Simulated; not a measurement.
Two members of one family (Series GaH2X), computed with an electronic-structure code in the gas phase. The two geometries come from different levels. Binding counts from free atoms in the multiplicity of their measured ground term, without zero-point energy. A dash marks a value that wasn't run or was left out as unsound. The structures are stationary points that may keep the symmetry of their start. Remarks come from the PBE and PBE0 runs and from stability tests at other levels; not every state was tested. HOMO above LUMO (over both spins in singlets and doublets, within one spin in higher multiplets; at PBE or PBE0), or a gap under 0.15 eV within one spin, warns that the state may not be the lowest or that an electron is smeared out.

First: GaH2(CH2SiH3) (singlet, charge 0, PBE0-D4/def2-SVP geometry).

Cartesian coordinates in Å:
```
Ga 1.230 -1.194 0.569
H 1.341 -1.414 2.121
H 2.479 -1.404 -0.362
C -0.481 -0.613 -0.214
Si -0.645 1.257 -0.302
H -0.572 -1.012 -1.239
H -1.316 -1.000 0.393
H -0.541 1.856 1.066
H 0.456 1.839 -1.135
H -1.950 1.686 -0.897
```

| level | HOMO (eV) | LUMO (eV) | gap (eV) | vertical IE (eV) | binding per atom (eV) |
| --- | --- | --- | --- | --- | --- |
| PBE-D4/def2-SVP | -6.81 | -2.35 | 4.46 | – | 3.06 |
| PBE-D4/def2-TZVP | -6.84 | -2.38 | 4.46 | 9.74 | 3.06 |
| revPBE-D4/def2-TZVP | -6.79 | -2.25 | 4.54 | – | 3.02 |
| PBE0-D4/def2-TZVP | -8.02 | -1.58 | 6.44 | 9.98 | 3.06 |
| BHLYP-D4/def2-TZVP | -9.09 | -0.84 | 8.25 | – | 3.05 |

Remarks: gap within one spin near zero at PBE or PBE0 (+1 doublet).

Second: GaH2(OEt) (singlet, charge 0, r2SCAN-D4/def2-SVP geometry).

```csv
atom,x (Å),y (Å),z (Å)
Ga1,1.302,0.135,-1.831
H2,2.198,-0.862,-2.609
H3,0.691,1.509,-2.252
O4,0.932,-0.404,-0.170
C5,0.108,0.292,0.740
C6,-1.196,-0.451,0.966
H7,0.654,0.386,1.699
H8,-0.104,1.327,0.394
H9,-1.812,0.054,1.727
H10,-1.780,-0.508,0.032
H11,-0.994,-1.479,1.304
```

What does the change do? Estimate second minus first.


```
              level  Δ HOMO (eV)  Δ LUMO (eV)  Δ gap (eV)  Δ vertical IE (eV)  Δ binding per atom (eV)
    PBE-D4/def2-SVP         0.47         0.46       -0.02                   –                     0.60
   PBE-D4/def2-TZVP         0.42         0.41       -0.01               -0.08                     0.57
revPBE-D4/def2-TZVP         0.45         0.39       -0.05                   –                     0.53
  PBE0-D4/def2-TZVP         0.20         0.38        0.19               -0.09                     0.52
 BHLYP-D4/def2-TZVP        -0.13         0.34        0.47                   –                     0.44
```

Wall time of the runs: PBE-D4/def2-SVP single point (2 runs, 10 to 11 atoms), 0.7 to 3.3 s each; revPBE-D4/def2-TZVP single point (2 runs, 10 to 11 atoms), 1.4 to 6 s each; BHLYP-D4/def2-TZVP single point (2 runs, 10 to 11 atoms), 1.6 to 9.1 s each; PBE0-D4/def2-SVP relaxation (10 atoms), 6.5 s; PBE-D4/def2-TZVP single point (5 runs, 10 to 11 atoms), 1.2 to 15 s each; PBE0-D4/def2-TZVP single point (6 runs, 10 to 11 atoms), 1.6 to 35 s each; r2SCAN-D4/def2-SVP relaxation (11 atoms), 1.8 min. They ran on 4 threads of Arm Neoverse V2 or Intel Xeon at 2.5 GHz. Launch command: `dft run in.yaml --threads 4 --pin off --events-out ev --progress --plain --max-ram 3916MiB`. Each time covers all that its run computed. The hosts were shared, so the times are rough. The program was a development build.
